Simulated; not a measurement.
Input (CCSD(T)/def2-SVPD):

Input:
```yaml
crystal:
  periodic: [false, false, false]
  atoms:
    - {symbol: Be, position_ang: [-0.00000000, -0.00000000, -1.39842396]}
    - {symbol: Cl, position_ang: [0.00000000, 0.00000000, 0.32904093]}
basis:
  gaussian:
    orbitals: def2-SVPD
total_charge: 1
magnetization: {spin_polarized: false}
correlation: {method: ccsd_t, electrons: outside_noble_gas}
output: {forces: true}
```

End of the output:

```
integrals: 0.01 GiB planned
399 factors; integrals over basis functions are off by at most 2.1e-4 eV
mean field: 0.07 GiB planned
mean field evaluation 1: about -12886.8689 eV, gradient 3.0e1 eV
mean field evaluation 2: about -12886.8916 eV, gradient 3.0e1 eV
mean field evaluation 4: about -12889.7054 eV, gradient 1.2e0 eV
mean field evaluation 8: about -12889.7234 eV, gradient 6.0e-4 eV
mean field evaluation 16: about -12889.6468 eV, gradient 1.2e0 eV
mean field -12889.72339183 eV, -473.6885976813 hartree, gradient 3.3e-6 eV, S^2 0.000000; 0 other end points of the search recorded, 0 dependent functions left out
6 core orbitals not correlated
reference -12889.72339183 eV, -473.6885976813 hartree; 4, 4 occupied and 29, 29 virtual orbitals, 399 factors
densities: 0.07 GiB planned
second order -4.31755344 eV of doubles, -0.00000000 eV of singles
coupled cluster: 0.06 GiB planned
cycle   1  -4.55999805 eV  change   -2.4e-1 eV  update   4.7e-2
cycle   2  -4.64256784 eV  change   -8.3e-2 eV  update   1.4e-2
cycle   3  -4.66449820 eV  change   -2.2e-2 eV  update   8.7e-3
cycle   4  -4.66301981 eV  change    1.5e-3 eV  update   2.4e-3
cycle   5  -4.66203909 eV  change    9.8e-4 eV  update   7.1e-4
cycle   6  -4.66192337 eV  change    1.2e-4 eV  update   2.4e-4
cycle   7  -4.66196693 eV  change   -4.4e-5 eV  update   7.6e-5
cycle   8  -4.66197826 eV  change   -1.1e-5 eV  update   2.8e-5
cycle   9  -4.66197508 eV  change    3.2e-6 eV  update   7.3e-6
cycle  10  -4.66197451 eV  change    5.6e-7 eV  update   1.9e-6
perturbative correction -0.13445096 eV, -0.0049409816 hartree
the calculation of the forces begins
Total energy: -12894.51981729 eV, -473.8648630661 hartree
Atom 0 at    -0.000000    -0.000000    -1.398424 Å, force    -0.000000    -0.000000    -1.388040 eV/Å
Atom 1 at     0.000000     0.000000     0.329041 Å, force    -0.000000    -0.000000     1.388040 eV/Å
Dipole moment:     0.000000    -0.000000    -1.721989 e Å
```
